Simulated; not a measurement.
The program was given this input:
Input:
```yaml
crystal:
  periodic: [false, false, false]
  atoms:
    - {symbol: B, position_ang: [-0.02295689, 0.11293440, 0.07973905]}
    - {symbol: H, position_ang: [-1.12938022, -0.24504002, -0.38859424]}
    - {symbol: H, position_ang: [0.47162964, -0.77145882, 0.81790375]}
    - {symbol: H, position_ang: [0.77253505, 0.45182687, -0.82800475]}
basis:
  gaussian:
    orbitals: 6-31G*
total_charge: -1
magnetization: {spin_polarized: true, initial_magnetization: 1}
correlation: {method: ccsd_t}
accuracy: high
```

Task: What does this run give for the MP2 correlation energy, SCF-reference <S^2>, coupled-cluster correlation energy (without the perturbative part), T1 diagnostic, total energy, number of basis functions?

Result: 
```yaml
MP2 correlation energy: -0.0821 Eh
SCF-reference <S^2>: 0.758
coupled-cluster correlation energy (without the perturbative part): -0.1024 Eh
T1 diagnostic: 0.012
total_energy: -26.4343 Eh
number_of_basis_functions: 21
```

A gas-phase anion may not be bound at this level; its values then depend on the basis.
